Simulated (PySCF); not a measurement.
**Telling isomers of C7H3F3 apart by NMR**

Calculated, not measured (PySCF): coordinates at the GFN2-xTB level, PBE0/pcSseg-1 with gauge-including orbitals. Fast rotation and ring inversion assumed for equivalent nuclei, no relativistic terms, no solvent, one conformer.

Chemical shifts δ = σref − σ; $^{1}$H (σref 31.72), $^{13}$C (σref 186.93) against TMS, all at this level. Splittings of carbon signals by F and P are missing where no couplings were computed. Where no couplings were computed, multiplicities follow the n + 1 count of equivalent neighbours, and m marks all less simple cases (inequivalent or close neighbours, rings, F or P nearby). Shifts are as computed. Against solution values, carbons near 30 ppm lie about +3 ppm off and those near 130 ppm about +5 ppm. Of 1211 compounds with measured shifts, 218 miss one by over three times the rms of a fit or turn the order of signals round; such compounds aren't used in these exercises.

(1) Tabulate the signals of `C#C/C=C/C#CC(F)(F)F`, `C#C/C=C(\F)C#CC(F)F`, `C#CC(C#C)=CC(F)(F)F`, `C#CC#CCC(F)=C(F)F`, `C#CC1=C(C(F)(F)F)C1=C` and their relative energies.

(2) What is the quickest way to tell C#C/C=C(\F)C#CC(F)F from C#CC(C#C)=CC(F)(F)F?

(3) What is the quickest way to tell C#CC#CCC(F)=C(F)F from C#CC1=C(C(F)(F)F)C1=C?

(4) What is the quickest way to tell C#C/C=C/C#CC(F)(F)F from C#C/C=C(\F)C#CC(F)F?

## Answers

(1) 
```tsv
SMILES	carbon types	δC	δH	E rel. (kcal/mol)
C#C/C=C/C#CC(F)(F)F	4×C 3×CH	136.9, 127.2, 124.8, 101.9, 92.7, 92.2, 85.9	6.55 (m, 1H), 6.39 (d, 1H), 3.50 (d, 1H)	0.0
C#C/C=C(\F)C#CC(F)F	4×C 3×CH	160.8, 110.3, 110.2, 105.9, 97.3, 88.3, 79.3	6.73 (m, 1H), 5.75 (m, 1H), 3.63 (d, 1H)	13.6
C#CC(C#C)=CC(F)(F)F	4×C 3×CH	146.4, 132.3, 122.3, 102.6, 94.7, 83.9, 81.0	6.74 (m, 1H), 3.46 (s, 1H), 3.04 (s, 1H)	4.5
C#CC#CCC(F)=C(F)F	5×C 1×CH 1×CH2	167.3, 135.5, 75.6, 75.6, 73.7, 73.4, 22.1	3.43 (m, 2H), 1.29 (s, 1H)	17.9
C#CC1=C(C(F)(F)F)C1=C	5×C 1×CH 1×CH2	140.6, 137.9, 128.1, 124.0, 118.4, 72.6, 71.8	4.55 (br s, 1H), 4.51 (s, 1H), 4.35 (br s, 1H)	16.5
```

Energies are electronic energies at PBE0/pcSseg-1 on these geometries, without zero-point or thermal terms, each for the one conformer computed, which needn't be the lowest.

(2) Both give the same number of carbon signals, with the same numbers of each carbon type, so the positions decide. The first has a fully substituted alkene carbon (C) at 160.8 ppm, the second an alkene CH at 146.4 ppm.

(3) Both give the same number of carbon signals, with the same numbers of each carbon type, so the positions decide. The first has an allylic sp3 CH2 at 22.1 ppm, the second a terminal =CH2 carbon at 71.8 ppm. Their most deshielded carbons lie at 167.3 and 140.6 ppm. In the proton spectra the most deshielded non-exchanging signals are 3.43 (m, 2H) and 4.55 (br s, 1H).

(4) Both give the same number of carbon signals, with the same numbers of each carbon type, so the positions decide. The first has a CF3 carbon (C) at 124.8 ppm, the second a fully substituted alkene carbon (C) at 160.8 ppm. Their most deshielded carbons lie at 136.9 and 160.8 ppm.

Time and hardware: 5 timed runs behind this (PBE0/pcSseg-1 NMR shielding; inputs of 13 atoms) took 22 to 51 s of wall time each (median 47 s), on one thread of Arm Neoverse N1 or Intel Xeon 6975P-C (where recorded). Some hosts were shared, so the times are rough.
